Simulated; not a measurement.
```yaml
crystal:
  periodic: [false, false, false]
  atoms:
    - {symbol: C, position_ang: [-5.204164, -2.276193, 0.463329]}
    - {symbol: C, position_ang: [-4.171851, -1.338011, 1.089842]}
    - {symbol: C, position_ang: [-3.199986, -0.741395, 0.067203]}
    - {symbol: C, position_ang: [-2.174298, 0.230541, 0.647404]}
    - {symbol: N, position_ang: [-1.265640, -0.402572, 1.617011]}
    - {symbol: C, position_ang: [-1.264477, -0.231351, 2.985281]}
    - {symbol: C, position_ang: [-0.140410, -0.858054, 3.471138]}
    - {symbol: N, position_ang: [0.519640, -1.403351, 2.386379]}
    - {symbol: C, position_ang: [1.855257, -1.998446, 2.385240]}
    - {symbol: C, position_ang: [-0.170553, -1.102432, 1.270933]}
    - {symbol: H, position_ang: [-5.820851, -1.748981, -0.294134]}
    - {symbol: H, position_ang: [-5.893543, -2.692751, 1.224769]}
    - {symbol: H, position_ang: [-4.714269, -3.130932, -0.048143]}
    - {symbol: H, position_ang: [-4.691086, -0.509614, 1.622787]}
    - {symbol: H, position_ang: [-3.598326, -1.885899, 1.870853]}
    - {symbol: H, position_ang: [-2.667413, -1.553918, -0.475279]}
    - {symbol: H, position_ang: [-3.764775, -0.186968, -0.713101]}
    - {symbol: H, position_ang: [-1.514748, 0.660664, -0.137410]}
    - {symbol: H, position_ang: [-2.667024, 1.064458, 1.184308]}
    - {symbol: H, position_ang: [-2.047189, 0.333403, 3.498597]}
    - {symbol: H, position_ang: [0.245062, -0.949589, 4.490240]}
    - {symbol: H, position_ang: [1.819094, -3.012483, 1.942566]}
    - {symbol: H, position_ang: [2.214071, -2.065647, 3.427649]}
    - {symbol: H, position_ang: [2.508206, -1.335858, 1.774073]}
    - {symbol: H, position_ang: [0.155347, -1.284901, 0.240415]}
    - {symbol: O, position_ang: [2.527914, 0.072083, 0.237329]}
    - {symbol: S, position_ang: [1.435454, 1.071524, -0.002370]}
    - {symbol: O, position_ang: [0.423776, 0.632595, -1.031899]}
    - {symbol: O, position_ang: [0.838920, 1.671363, 1.228873]}
    - {symbol: C, position_ang: [2.309383, 2.528508, -0.829376]}
    - {symbol: F, position_ang: [1.370512, 3.380013, -1.304027]}
    - {symbol: F, position_ang: [3.034211, 3.169699, 0.120215]}
    - {symbol: C, position_ang: [3.304371, 2.186563, -1.983049]}
    - {symbol: F, position_ang: [4.375029, 1.544533, -1.468527]}
    - {symbol: F, position_ang: [3.727482, 3.383651, -2.495581]}
    - {symbol: C, position_ang: [2.745310, 1.344432, -3.172679]}
    - {symbol: F, position_ang: [2.654062, 0.049123, -2.799887]}
    - {symbol: F, position_ang: [1.524920, 1.805178, -3.535227]}
    - {symbol: C, position_ang: [3.649648, 1.394361, -4.449469]}
    - {symbol: F, position_ang: [3.239892, 0.441509, -5.306836]}
    - {symbol: F, position_ang: [3.556809, 2.583117, -5.062601]}
    - {symbol: F, position_ang: [4.936203, 1.162049, -4.136862]}
basis:
  gaussian: {orbitals: cc-pVTZ, fitting: {mean_field: def2-universal-jkfit}}
total_charge: -1
magnetization: {spin_polarized: true, initial_magnetization: 1}
hamiltonian: {xc: {name: wB97M-V}}
scf: {omitted_lower_state_checks: [starts]}
output: {forces: true}
```

```sh
$ dft run in.yaml --threads 2 --pin off --events-out ev --progress --plain --max-ram 32768MiB --backend cuda --devices 0, --max-vram 18GiB
```

It prints (some lines left out):

```
Functional definition: wB97M-V
2376 factors; integrals over basis functions are off by at most 9.3e-1 eV
2376 factors; integrals over basis functions are off by at most 7.3e-7 eV
mean field evaluation 1: about -57075.6727 eV, gradient 8.2e1 eV
mean field evaluation 2: about -57051.4413 eV, gradient 1.2e2 eV
mean field evaluation 4: about -57099.2325 eV, gradient 4.9e0 eV
mean field evaluation 8: about -57099.3979 eV, gradient 4.0e-1 eV
mean field evaluation 16: about -57099.3992 eV, gradient 3.0e-3 eV
mean field evaluation 32: about -57099.3992 eV, gradient 2.5e-5 eV
mean field -57099.39923012 eV, -2098.3642183439 hartree, gradient 2.5e-5 eV, S^2 0.755718; 0 other end points of the search recorded, 0 dependent functions left out
reference -57099.39931272 eV, -2098.3642213794 hartree; 112, 111 occupied and 912, 913 virtual orbitals, 2376 factors
Total energy: -57099.39931272 eV, -2098.3642213794 hartree
Atom 0 force    -0.300418    -0.249276    -0.212532 eV/Å
Atom 1 force     0.205522     0.112533     0.527532 eV/Å
Atom 2 force    -0.065031    -0.089767    -0.645125 eV/Å
Atom 3 force     1.018602     0.138297     0.729646 eV/Å
Atom 4 force    -2.868681     1.779347     0.053318 eV/Å
Atom 5 force     0.636916    -0.299874     0.969075 eV/Å
Atom 6 force    -0.931983     0.619932     0.164297 eV/Å
Atom 7 force     2.110204    -0.900535     2.354428 eV/Å
Atom 8 force    -0.449076     0.756283    -0.090717 eV/Å
Atom 9 force     0.760288    -1.982380    -3.900218 eV/Å
Atom 10 force     0.324373    -0.255908     0.379873 eV/Å
Atom 11 force     0.346245     0.205797    -0.378406 eV/Å
Atom 12 force    -0.221615     0.473659     0.282841 eV/Å
Atom 13 force     0.240101    -0.412539    -0.291435 eV/Å
Atom 14 force    -0.257496     0.331932    -0.487147 eV/Å
Atom 15 force    -0.230192     0.386985     0.406390 eV/Å
Atom 16 force     0.142413    -0.276882     0.353032 eV/Å
Atom 17 force    -0.637667    -0.224712     0.345039 eV/Å
Atom 18 force     0.093719    -0.351140    -0.300901 eV/Å
Atom 19 force     0.482301    -0.341656    -0.257737 eV/Å
Atom 20 force    -0.271403     0.075190    -0.594128 eV/Å
Atom 21 force     0.017809     0.290054     0.104880 eV/Å
Atom 22 force    -0.149113     0.035897    -0.511871 eV/Å
Atom 23 force    -0.191380    -0.675081     0.491505 eV/Å
Atom 24 force    -0.185705     0.242583     1.013511 eV/Å
Atom 25 force    -1.106414     1.781068    -0.621077 eV/Å
Atom 26 force    -1.236617    -1.614732     0.884630 eV/Å
Atom 27 force     1.814722     1.154588     0.953742 eV/Å
Atom 28 force     1.124494    -0.349081    -1.926643 eV/Å
Atom 29 force    -0.268702    -0.520220     0.230381 eV/Å
Atom 30 force     0.350910    -0.063499     0.071287 eV/Å
Atom 31 force    -0.088698    -0.020261    -0.372791 eV/Å
Atom 32 force    -0.084072     0.044896     0.224291 eV/Å
Atom 33 force    -0.307075     0.298566    -0.282232 eV/Å
Atom 34 force     0.024456    -0.312224     0.034899 eV/Å
Atom 35 force    -0.195069    -0.240595     0.209680 eV/Å
Atom 36 force     0.101576     0.648920    -0.297862 eV/Å
Atom 37 force     0.536920    -0.184010     0.037805 eV/Å
Atom 38 force    -0.114425    -0.079405     0.199523 eV/Å
Atom 39 force     0.233054     0.431595     0.256755 eV/Å
Atom 40 force     0.105362    -0.476905     0.131908 eV/Å
Atom 41 force    -0.509154     0.112564    -0.239448 eV/Å
Dipole moment:     0.120927     0.142643    -0.765751 e Å
Checks for a lower state left out: starts
```

Run time 46 s (2 threads of AMD EPYC 7R13 on a shared host and a share (18 GiB) of an NVIDIA H100 80GB HBM3), peak host memory 2.4 GiB.

The highest occupied level of an anion often lies above zero with these methods, and sets without diffuse functions describe the outer electron poorly.

The dipole of an ion depends on the origin.
